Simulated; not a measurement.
A set of 12 reactions (ligand exchange), with CCSD(T)/CBS values in kJ/mol:

```tsv
reaction	ΔE
`OC(O)N[SiH3]` + `[OH][Ge][OH]` → `[OH][Ge][O][SiH3]` + `NC(O)O`	-69.2
`[BH2][GaH][OH]` + `[SiH3]N[SiH3]` → `BN([SiH3])[SiH3]` + `[OH][GaH2]`	-141.5
`[SiH3]B[SiH2][SiH3]` + CH₃OH → `COB[SiH2][SiH3]` + SiH₄	-158.0
`[AlH2][C@H]1C[Si@@H]1S` + `CC(N)=S` → `CC(=S)[NH][AlH2]` + `S[SiH]1CC1`	-65.0
`F[SiH2][SiH]1C[SiH2]1` + `[SiH3]P` → `F[SiH2]P[SiH3]` + `C1[SiH2][SiH2]1`	-19.3
`CC[SiH2]O[SiH3]` + CH₃SH → `CC[SiH2]SC` + `O[SiH3]`	49.9
`[NH2][Ga]([F])[O][SiH3]` + HCl → `[NH2][Ga]([F])[Cl]` + `O[SiH3]`	-41.4
`[SiH3][InH2]` + `C#CO` → `C#CO[SiH3]` + `[InH3]`	-57.1
`[CH3][In]([SiH3])[Cl]` + CH₃NH₂ → `C[NH][In]([CH3])[Cl]` + SiH₄	16.2
`O[CH2][SnH2][Cl]` + `O[SiH3]` → `[SiH3][O][SnH2][Cl]` + CH₃OH	-71.5
`O[Si](O)([SiH3])Br` + `C[SiH](N)[AlH2]` → `C[SiH]([AlH2])N[SiH3]` + `O[SiH](O)Br`	-78.8
`[CH3][Al]([F])[F]` + `CCO` → `CC[O][Al]([F])[F]` + CH₄	-124.8
```

Gas-phase electronic energies from the program, PBE0-D4/def2-TZVP geometries. CBS: MP2 limit from def2 TZ/QZ plus the TZ coupled-cluster correction, frozen cores. This one scheme is used for every species. DFT in def2-TZVPP. B3LYP here is the variant with VWN-RPA as its local correlation; programs differ in this. Elements past krypton have def2 core potentials. For Br, Ga, Ge, In, Sn outer-core shells are correlated without core-valence functions, which leaves a few kJ/mol of doubt a bond. Scalar relativity is left out up to krypton. Each species was taken in one conformer, which may not be the lowest. Close contacts that the SMILES don't draw, and that count in the energies: H···Al 2.00 Å in `C[SiH]([AlH2])N[SiH3]`.

Problem. Give the mean, mean absolute and largest difference (level minus CCSD(T)/CBS, kJ/mol) for: PBE-D4, B3LYP-D4, ωB97X-V, B2PLYP, r2SCAN, B3LYP, MP2/def2-TZVPP, CCSD/def2-TZVPP, HF/def2-QZVPP, MP2/def2-QZVPP, SCS-MP2/def2-QZVPP, HF/CBS(def2), MP2/CBS(def2), CCSD/CBS(def2). (An estimate is asked.)

Solution. Computed: 
```json
{"level": "PBE-D4", "mean": "6.9", "mean absolute": "10.7", "largest": "18.6"}
{"level": "B3LYP-D4", "mean": "0.1", "mean absolute": "3.4", "largest": "7.3"}
{"level": "ωB97X-V", "mean": "0.3", "mean absolute": "2.2", "largest": "4.2"}
{"level": "B2PLYP", "mean": "-1.4", "mean absolute": "3.5", "largest": "-10.7"}
{"level": "r2SCAN", "mean": "1.2", "mean absolute": "3.2", "largest": "10.6"}
{"level": "B3LYP", "mean": "1.5", "mean absolute": "4.9", "largest": "11.2"}
{"level": "MP2/def2-TZVPP", "mean": "-3.7", "mean absolute": "4.5", "largest": "-10.0"}
{"level": "CCSD/def2-TZVPP", "mean": "-0.2", "mean absolute": "2.9", "largest": "7.2"}
{"level": "HF/def2-QZVPP", "mean": "-5.5", "mean absolute": "10.7", "largest": "27.8"}
{"level": "MP2/def2-QZVPP", "mean": "-3.7", "mean absolute": "4.0", "largest": "-8.0"}
{"level": "SCS-MP2/def2-QZVPP", "mean": "-4.2", "mean absolute": "5.4", "largest": "-11.3"}
{"level": "HF/CBS(def2)", "mean": "-5.6", "mean absolute": "10.8", "largest": "28.1"}
{"level": "MP2/CBS(def2)", "mean": "-3.3", "mean absolute": "3.7", "largest": "-7.3"}
{"level": "CCSD/CBS(def2)", "mean": "0.2", "mean absolute": "1.5", "largest": "4.7"}
```

The largest T1 diagnostic in the set is 0.017, for `CC(=S)[NH][AlH2]` (customary mark 0.02).

CCSD(T)/CBS is a level of theory with its own doubt, and the functionals carry their triple-zeta basis error, so these figures describe this set and don't rank the functionals.

Wall times of runs on species here (2 to 15 atoms): PBE-D4/def2-TZVPP single point (44 runs), 0.25 to 11 s each on 2 to 4 threads, plus one NVIDIA H100 GPU for 4 of the runs; B3LYP-D4/def2-TZVPP single point (44 runs), 0.25 to 9 s each on 2 to 4 threads, plus one NVIDIA H100 GPU for 4 of the runs; wB97X-V/def2-TZVPP single point (44 runs), 0.6 to 15 s each on 2 to 4 threads, plus one NVIDIA H100 GPU for 4 of the runs; MP2/def2-QZVPP single point (34 runs), 4.3 to 39 s each on 2 to 4 threads, plus one NVIDIA H100 GPU for 5 of the runs; PBE0-D4/def2-TZVP relaxation (44 runs), 0.65 s to 2.7 min each on 2 to 4 threads, plus one NVIDIA H100 GPU for 4 of the runs; PBE0-D4/def2-TZVP vibrational analysis (33 runs), 1.5 s to 3.9 min each on 2 to 4 threads. They ran on various AMD EPYC, Arm Neoverse and Intel Xeon processors (where recorded). Some hosts and some GPUs were shared, so the times are rough. The program was a development build.
